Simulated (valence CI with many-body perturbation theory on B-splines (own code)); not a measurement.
**Pa77+: input, log and results**

Calculated by valence CI with perturbative core correlation (CI+MBPT): four valence electrons over a frozen Dirac-Fock core [Ne], a basis of 6 s, 6 p, 5 d, 3 f, 1 g functions for each j, with the one-electron correlation potential Σ1 (screened to all orders), the two-electron term Σ2, the three-electron term Σ3, Breit, model QED; selected single and double excitations, second order for the rest, scaled by the run's own slope (own B-spline code, finite nucleus).

Command, and the settings that its task file holds:

```sh
python run_cv.py task.json out
```

```
atom Pa  Z=91  mass_number=231  rms_radius_fm=5.6995
core [Ne]
valence 3s2 3p2
avg = 1
basis = S
breit = 1
cap = 10000
capref = 1200
cscale = 1
de = 0.0
dress = 0
eps = 2e-08
extrap = 1
h = 0.27
hh = 1
l2 = 1
lcore = 6
maxit = 60
n2 = 5
natural = 1
nlev = 21
nno = [3, 3, 3, 2, 1]
nroot = 26
nsp = [3, 3, 2, 1, 0]
pt2 = 1
qed = 1
rpa = 1
s1 = 1
s2 = 1
s3 = 1
screen = 1
tol = 2e-05
whole = 1
```

It took 8.2 s on 1 thread of Arm Neoverse V1, on a shared host.

Log. The first blocks belong to the next ion, which gives the ionisation energy. Fields: 2J, parity (1 odd), roots, reference size, generating configurations, candidates as configurations/state functions, variational space P, stored matrix elements, Davidson steps; e2 is the range of second-order energies in hartree. The first line gives the box (bohr), its intervals, the orbitals and the steps of their self-consistent field. Window is the range of levels sought, series limit the energy at which the first omitted orbital would enter, core excitation an estimate of the first excitation out of the core, left out the lowest levels not solved, and shifts from estimates the range by which levels moved from their first estimate, all in cm⁻¹.

```
rmax 1.1 intervals 53 orbitals 36 references ['3s2 3p2', '3s2 3p 3d', '3s 3p3', '3s2 3d2', '3s 3p2 3d'] scf 2 t 0.7
2J=1 par=1 roots 2 ref 37 generators 3 cand 894/1308 P 605/891 nnz 0 it 0
2J=1 par=1 roots 2 ref 37 generators 6 cand 545/820 P 694/1026 nnz 0 it 0
   second order: generators 7 cand 456/685 e2 -0.00000 -0.00000
reference levels 484, estimated 118, window 18377383 1/cm; series limit 61163804, core excitation 101969450
2J=0 par=0 roots 3 ref 24 generators 6 cand 1147/1736 P 1903/3003 nnz 7.9e+05 it 3
2J=0 par=0 roots 3 ref 24 generators 9 cand 1277/2103 P 2032/3223 nnz 9.1e+05 it 3
   second order: generators 13 cand 1148/1883 e2 -0.00000 -0.00000
2J=2 par=0 roots 3 ref 41 generators 3 cand 1356/5008 P 1144/3552 nnz 1.4e+06 it 4
2J=2 par=0 roots 3 ref 41 generators 8 cand 2493/10428 P 1910/6621 nnz 4.8e+06 it 5
   second order: generators 10 cand 1727/7359 e2 -0.00001 -0.00001
2J=4 par=0 roots 5 ref 62 generators 8 cand 2789/14035 P 1201/3582 nnz 1.4e+06 it 4
2J=4 par=0 roots 5 ref 62 generators 15 cand 2942/16931 P 2469/9982 nnz 9.2e+06 it 5
   second order: generators 20 cand 1674/10531 e2 -0.00002 -0.00001
2J=4 par=1 roots 7 ref 65 generators 11 cand 3056/16394 P 1117/3589 nnz 1.4e+06 it 4
2J=4 par=1 roots 7 ref 65 generators 18 cand 2976/16811 P 2452/9997 nnz 9.1e+06 it 5
   second order: generators 19 cand 1641/10403 e2 -0.00002 -0.00001
2J=2 par=1 roots 6 ref 53 generators 11 cand 3012/12553 P 1298/3571 nnz 1.3e+06 it 4
2J=2 par=1 roots 6 ref 53 generators 16 cand 2658/11533 P 2499/8254 nnz 5.9e+06 it 5
   second order: generators 19 cand 1939/9538 e2 -0.00002 -0.00000
2J=6 par=1 roots 4 ref 57 generators 7 cand 2705/15857 P 1093/3569 nnz 1.4e+06 it 4
2J=6 par=1 roots 4 ref 57 generators 14 cand 2889/17261 P 2267/9309 nnz 8.2e+06 it 5
   second order: generators 16 cand 1715/11521 e2 -0.00002 -0.00001
2J=6 par=0 roots 2 ref 44 generators 4 cand 2488/14953 P 944/3558 nnz 1.5e+06 it 4
2J=6 par=0 roots 2 ref 44 generators 7 cand 2741/15606 P 1936/8737 nnz 7.9e+06 it 5
   second order: generators 10 cand 1749/10427 e2 -0.00003 -0.00001
2J=0 par=1 roots 3 ref 20 generators 7 cand 1747/3050 P 1913/3006 nnz 8e+05 it 3
2J=0 par=1 roots 3 ref 20 generators 9 cand 1445/2564 P 2030/3199 nnz 8.8e+05 it 4
   second order: generators 12 cand 1328/2371 e2 -0.00001 -0.00000
2J=8 par=1 roots 1 ref 38 generators 3 cand 1951/10387 P 956/3547 nnz 1.6e+06 it 4
2J=8 par=1 roots 1 ref 38 generators 4 cand 1913/10807 P 1238/4824 nnz 3e+06 it 4
   second order: generators 8 cand 2350/12690 e2 -0.00002 -0.00002
2J=8 par=0 roots 1 ref 34 generators 3 cand 2022/12200 P 1115/3544 nnz 1.4e+06 it 4
2J=8 par=0 roots 1 ref 34 generators 4 cand 1970/11878 P 1770/6810 nnz 4.8e+06 it 5
   second order: generators 10 cand 1862/10770 e2 -0.00003 -0.00003
left out: unestimated 27823408, estimated 19961658, shifts from estimates 0 to 78
operators 0.5
```

The Davidson iterations converged.

No measured spectrum was set against this ion. As an estimate, large intervals hold to a few tenths of a per cent, small ones and those within an open d or f shell to about a per cent.

- Valence energy: -1686.296 hartree
- Ionisation energy: 11099 eV (NIST: 11100 ± 120 eV (theoretical))
- Reference configurations for the orbitals: 3s2 3p2, 3s2 3p 3d, 3s 3p3, 3s2 3d2, 3s 3p2 3d
- Radial orbitals: 36
- Box radius: 1.081 bohr
- Largest variational space: 9997
- Lowest levels: (3s^2 3p1/2^2) J=0 0.0, (3s^2 3p1/2 3p3/2) J=1 973.9, (3s^2 3p1/2 3p3/2) J=2 985.3, (3s 3p1/2^2 3p3/2) J=2 1214.1, (3s 3p1/2^2 3p3/2) J=1 1243.9, (3s^2 3p1/2 3d3/2) J=2 1255.1, (3s^2 3p1/2 3d3/2) J=1 1319.5, (3s^2 3p1/2 3d5/2) J=2 1490.9, (3s^2 3p1/2 3d5/2) J=3 1495.3, (3s 3p1/2^2 3d3/2) J=1 1500.3, (3s 3p1/2^2 3d3/2) J=2 1511.1, (3s 3p1/2^2 3d5/2) J=3 1732.5, (3s 3p1/2^2 3d5/2) J=2 1750.4, (3s^2 3p3/2^2) J=2 1969.4 eV

Levels are named by their leading jj configuration (3d3/2^4 stands for four electrons in 3d with j = 3/2), which in mixed levels can hold well under half, so a name can repeat and another be missing.
